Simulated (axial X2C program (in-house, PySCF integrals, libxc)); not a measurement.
Worked dissociation energy of RfN⁺: BLYP, two-component

Calculated with an in-house all-electron X2C program for linear molecules (integrals from PySCF). Two-component (2c) means X2C with spin–orbit coupling and atomic mean-field two-electron Coulomb and Gaunt terms. Basis: Rf dyall-cv3z [15s16p12d9f4g], N dyall-av3z [7s7p3d2f] (cores contracted in-house); Gaussian nuclei, density fitting, unrestricted open shells. Masses: Rf 267 u (mass number), N 14.003 u.

Molecular state: Ω = 2 (⟨Sz⟩ = 0.98, ⟨Lz⟩ = 1.02 at BLYP).

```
E(Rf+) (2M_J = 3) : -38642.754521 hartree
E(N) (2M_J = 3)   : -54.620547 hartree
E(RfN⁺) at Re     : -38697.480004 hartree
ωe                : 725.4 cm⁻¹
```

(1) Work out De and D0.

Dissociation energies refer to the lowest single-determinant-based atoms at the same level and basis. Density functionals use the spin component along the axis (collinear). Without a current term, density functionals place determinants with orbital angular momentum somewhat too high. The state is one determinant with fixed occupations, lowest in a PBE0 search at one distance only: followed along the bond, the spin-free determinant M_S = 1, Λ = 0 reaches 0.19 eV lower at PBE0, so the state shown is not the lowest. With several unpaired electrons one determinant need not be a pure state. A state of lower Ω lies just above, and one determinant can place such states too high, so the state shown need not be the lowest. The search has Ω = 0 only 0.00 eV up. Open-shell Ω = 0 determinants with evenly filled partner blocks cannot be reached by this program, so the Ω shown need not be the lowest component. At some level and bond length an empty orbital lies below a filled one.

Each atomic determinant is the lowest at this level and need not be a pure J level. Totals compare only within one Hamiltonian and basis.

Results:

(1) De = -38642.754521 + (-54.620547) − (-38697.480004) = 0.10494 hartree = 2.855 eV. The zero-point energy is ωe/2 = 363 cm⁻¹ = 0.045 eV, so D0 = 2.810 eV.

The run behind this (2 atoms in its input) took 3.8 s of wall time on one thread of Arm Neoverse V1. The host was shared with other jobs.
